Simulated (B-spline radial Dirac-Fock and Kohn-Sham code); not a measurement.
**Cm⁴⁺ 5d3/2: cross section and angular parameters**

System: Cm⁴⁺, configuration 1s2 2s2 2p6 3s2 3p6 3d10 4s2 4p6 4d10 4f14 5s2 5p6 5d10 5f6 6s2 6p6; threshold 179.6 eV (orbital energy of the model). The computed values come from a radial B-spline solver: Dirac-Hartree-Slater photoionisation with a Latter tail; cross sections with all multipoles, angular parameters from the dipole term and its interference with E2.

Input file task.json (cfg lists n, l and occupation; rrms is the nuclear radius in fm):

```json
{"items": [{
  "Z": 96,
  "q": 4,
  "cfg": [[1, 0, 2], [2, 0, 2], [2, 1, 6], [3, 0, 2], [3, 1, 6], [3, 2, 10], [4, 0, 2], [4, 1, 6], [4, 2, 10], [4, 3, 14], [5, 0, 2], [5, 1, 6], [5, 2, 10], [5, 3, 6], [6, 0, 2], [6, 1, 6]],
  "A": 247,
  "rrms": 5.8153,
  "do": "xps",
  "hv": [62.1, 64.4, 150, 159.0, 199.0, 200, 300, 307.0, 366.0, 413.0, 450.0, 556.0, 755.0, 790.0, 800, 1150.0, 1480.0, 1500.0, 2000, 2220.0, 2790.0, 4540.0, 5150.0, 5410.0, 5414.7, 8120.0, 9251.7, 10700.0, 12000]
}]}
```

Launch: `python xray2_run.py task.json out`

For linearly polarised light dσ/dΩ = σ/(4π) [1 + β P₂(cos θ) + (δ + γ cos²θ) sin θ cos φ], with θ from the polarisation vector and φ the angle between the beam and the projection of the electron momentum on the plane normal to the polarisation.

```
hν (eV)  σ (kb)       β       γ       δ
    199     492   1.187  -0.362  -0.005
    200     479   1.215  -0.390   0.000
    300     102   0.018   0.484  -0.073
    307    98.4  -0.140   0.464  -0.076
    366    88.6  -0.825   0.060  -0.006
    413    89.5  -0.825  -0.113   0.056
    450    90.7  -0.709  -0.138   0.085
    556    91.0  -0.302  -0.020   0.102
    755    80.1   0.236   0.186   0.067
    790    77.6   0.303   0.204   0.060
    800    76.8   0.322   0.208   0.058
   1150    53.8   0.753   0.203   0.015
   1480    38.4   0.970   0.113   0.001
   1500    37.7   0.980   0.107   0.001
   2000    23.9   1.162   0.001   0.001
   2220    19.9   1.215  -0.025   0.004
   2790    13.0   1.310  -0.045   0.014
   4540    4.62   1.427   0.135   0.044
   5150    3.44   1.441   0.235   0.053
   5410    3.05   1.445   0.279   0.057
 5414.7    3.05   1.445   0.280   0.057
   8120       ?       ?       ?       ?
 9251.7   0.760   1.433   0.953   0.101
  10700   0.505   1.414   1.184   0.116
  12000   0.363   1.394   1.376   0.129
```

Q: Give the values at 8120 eV.

A: σ = 1.08 kb, β = 1.445, γ = 0.761, δ = 0.089.
